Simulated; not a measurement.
Isolated molecules relaxed with PBE0-D4/def2-TZVP; ΔE leaves out vibrations. CCSD(T)/CBS adds triple-zeta CCSD(T) − MP2 to the extrapolated MP2 energy (def2 sets, frozen cores). Functionals use def2-TZVPP. B3LYP here is the variant with VWN-RPA as its local correlation; programs differ in this. For Ge outer-core shells are correlated without core-valence functions, which leaves a few kJ/mol of doubt a bond. Scalar relativity is left out up to krypton. Each species was taken in one conformer, which may not be the lowest.

Consider the substitution at a C–Ge bond: `[CH3][Ge]([OH])([OH])[F]` + `CC(N)=S` → `CNC(C)=S` + `[OH][GeH]([OH])[F]`.

| level | ΔE (kJ/mol) |
| --- | --- |
| PBE-D4 | 71.8 |
| B3LYP-D4 | 72.8 |
| B2PLYP | 75.4 |
| HF/def2-TZVPP | 74.4 |
| SCS-MP2/def2-TZVPP | 75.1 |
| CCSD/def2-TZVPP | 77.6 |
| CCSD(T)/def2-TZVPP | 76.8 |
| MP2/CBS(def2) | 80.7 |

Task: What does CCSD(T)/CBS give? (Estimate.)

Result: Computed: +78.7 kJ/mol. The listed levels differ from it by -6.9, -5.9, -3.3, -4.3, -3.6, -1.1, -1.9, 2.0 kJ/mol.

Largest T1 diagnostic among the species: 0.016.

CCSD(T)/CBS has its own doubt, a few kJ/mol and more with outer-core shells, so smaller differences from it don't rank the levels.

Wall-clock times of runs on species here (7 to 12 atoms): PBE-D4/def2-TZVPP single point (4 runs), 1.4 to 2.6 s each; CCSD(T)/def2-TZVPP single point (4 runs), 63 s to 3.7 min each. They ran on 2 to 4 threads of various Arm Neoverse and Intel Xeon processors (where recorded). Some hosts were shared, and the program was a development build.
